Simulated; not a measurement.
Results of a calculation; reference values are marked as such.
U73+, 19 electrons, occupied as [Ar] 3d1.

Level of theory: scalar-relativistic Kohn-Sham, LB94 model potential, spin-polarised, spherical densities, finite nucleus; open shells are filled with parallel spins first (spin-orbit coupling, left out, can overturn this in heavy ions); Fermi nuclear charge, rms radius 5.8571 fm (a radial shooting solver on a logarithmic mesh with Libxc functionals).

Energy parts (hartree):
kinetic: 26376.2288
electron-nucleus: -49843.4756
Hartree: 2097.5108
(The LB94 potential has no energy functional, so no total or exchange-correlation energy is given.)

Orbitals (lengths in bohr, moments of r in powers of bohr):
| orbital | occ. | eigenvalue (hartree) | <1/r> |
|---|---|---|---|
| 1s down | 1 | -4500.816 | 122.7 |
| 1s up | 1 | -4500.808 | 122.7 |
| 2s down | 1 | -1022.771 | 29.13 |
| 2s up | 1 | -1022.759 | 29.13 |
| 2p down | 3 | -888.6820 | 24.36 |
| 2p up | 3 | -888.6698 | 24.35 |
| 3s up | 1 | -399.0504 | 11.36 |
| 3s down | 1 | -398.6849 | 11.35 |
| 3p up | 3 | -360.7633 | 10.02 |
| 3p down | 3 | -360.4090 | 10.02 |
| 3d up | 1 | -333.2580 | 9.327 |
| 3d down | 0 | -332.9214 | 9.328 |

The highest occupied level is 3d up at -9068.4 eV. The electron density at the nucleus is 6.741e+06 e/bohr^3 (large components only). Spin moment in Bohr magnetons: 1.

Timing: the calculation behind this needed 0.14 s of wall time on one thread (processor not recorded).
